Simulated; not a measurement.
Values are calculated unless marked as measured or tabulated.
All-electron atom: Og in [Rn] 5f14 6d10 7s2 7p6 (a chosen configuration; the ground configuration is not known). Code: a radial shooting solver on a logarithmic mesh with Libxc functionals. Model: scalar-relativistic Kohn-Sham, PBEsol, spin-polarised, spherical densities, finite nucleus; Fermi nuclear charge, rms radius 6.14 fm (estimated from 0.836 A^(1/3) + 0.57 fm).

Normalised radial functions P(r) = r R(r), r in bohr:

r	6d	7p
0.0004264	0.0000	0.0008
0.0006835	0.0000	0.0017
0.001096	0.0001	0.0033
0.001757	0.0002	0.0066
0.002839	0.0007	0.0132
0.004552	0.0023	0.0250
0.007298	0.0073	0.0449
0.0117	0.0223	0.0718
0.01876	0.0624	0.0919
0.03007	0.1487	0.0667
0.04821	0.2643	-0.0372
0.07791	0.2436	-0.1230
0.1249	-0.1244	0.0271
0.2002	-0.3721	0.1562
0.321	0.2560	-0.1629
0.5147	0.4318	-0.0553
0.8251	-0.6663	0.3482
1.323	-0.9785	-0.1841
2.138	-0.3793	-0.7002
3.427	-0.0512	-0.4835
5.495	-0.0018	-0.1344
8.809	0.0000	-0.0131

6d: eigenvalue -36.105 eV, 3 radial nodes at r = 0.110, 0.277, 0.634 bohr, <r> = 1.30 bohr, 90 % of the charge inside 1.89 bohr. 7p: eigenvalue -7.151 eV, 5 radial nodes at r = 0.0420, 0.119, 0.262, 0.540, 1.18 bohr, <r> = 2.69 bohr, 90 % of the charge inside 3.97 bohr.

Time and hardware: the calculation behind this needed 0.37 s of wall time on one thread (processor not recorded).
